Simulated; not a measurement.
Consider the substitution at a C–O bond: `O[CH2][GaH2]` + H₂S → `S[CH2][GaH2]` + H₂O.

Isolated molecules relaxed with PBE0-D4/def2-TZVP; ΔE leaves out vibrations. CCSD(T)/CBS is the MP2 limit (def2-TZVPP, def2-QZVPP) plus CCSD(T) − MP2 in def2-TZVPP, frozen cores. This one scheme is used for every species. DFT in def2-TZVPP. B3LYP here is the variant with VWN-RPA as its local correlation; programs differ in this. For Ga outer-core shells are correlated without core-valence functions, which leaves a few kJ/mol of doubt a bond. Scalar relativity is left out up to krypton. One conformer a species, not always the lowest. Close contacts that the SMILES don't draw, and that count in the energies: Ga···S 2.62 Å in `S[CH2][GaH2]`.

`O[CH2][GaH2]`:

Cartesian coordinates in Å:
```
O 0.798 1.203 -0.231
C 0.262 -0.055 -0.654
Ga -0.767 -0.563 0.977
H 1.336 1.574 -0.934
H 1.059 -0.769 -0.892
H -0.374 0.059 -1.539
H -0.059 -1.358 2.132
H -2.256 -0.090 1.141
```

H₂S:

```xyz
3

S     0.315   -0.437   -0.307
H     0.673    0.569    0.505
H    -0.987   -0.133   -0.198
```

`S[CH2][GaH2]`:

Z-matrix (Å, degrees):
```
C
Ga 1 1.974
S 1 1.841 2 86.7
H 1 1.086 2 123.6 3 -112.7
H 1 1.089 2 115.8 3 105.7
H 2 1.566 1 117.0 3 84.2
H 2 1.562 1 117.8 3 -90.7
H 3 1.343 1 97.2 2 -79.3
```

H₂O:

```xyz
3

O     0.208   -0.307   -0.119
H    -0.727   -0.283    0.096
H     0.519    0.590    0.022
```

```csv
level,ΔE (kJ/mol)
B3LYP-D4,-68.5
ωB97M-V,-72.0
SCS-MP2/def2-TZVPP,-74.7
MP2/CBS(def2),-93.3
```

(1) What does CCSD(T)/CBS give? (An estimate is asked.)

Largest T1 diagnostic among the species: 0.013.

Answers

(1) Computed: -83.1 kJ/mol. The listed levels differ from it by 14.6, 11.1, 8.4, -10.2 kJ/mol.

In def2-TZVPP, CCSD(T) changes the Hartree–Fock value by −29.1 kJ/mol (the triples alone add −5.9 kJ/mol) and MP2 changes it by −39.3 kJ/mol. The D4 term adds −6.9 kJ/mol with B3LYP and −3.5 kJ/mol with PBE0; it sums over pairs of atoms, weighted by their polarisabilities, and B3LYP, whose exchange is more repulsive, gets the larger term.

CCSD(T)/CBS has its own doubt, a few kJ/mol and more with outer-core shells, so smaller differences from it don't rank the levels.

Wall-clock times of runs on species here (3 to 8 atoms): PBE0-D4/def2-TZVPP single point (4 runs), 0.2 to 3.3 s each; B97M-V/def2-TZVPP single point (4 runs), 0.55 to 11 s each; wB97M-V/def2-TZVPP single point (4 runs), 0.55 to 13 s each; PBE0-D4/def2-TZVP relaxation (4 runs), 0.6 to 24 s each; MP2/def2-QZVPP single point (2 runs), 13 to 20 s each; PBE0-D4/def2-TZVP vibrational analysis (4 runs), 0.8 to 93 s each. They ran on 2 threads of Arm Neoverse V2 or Intel Xeon Platinum 8488C (where recorded). Some hosts were shared, and the program was a development build.
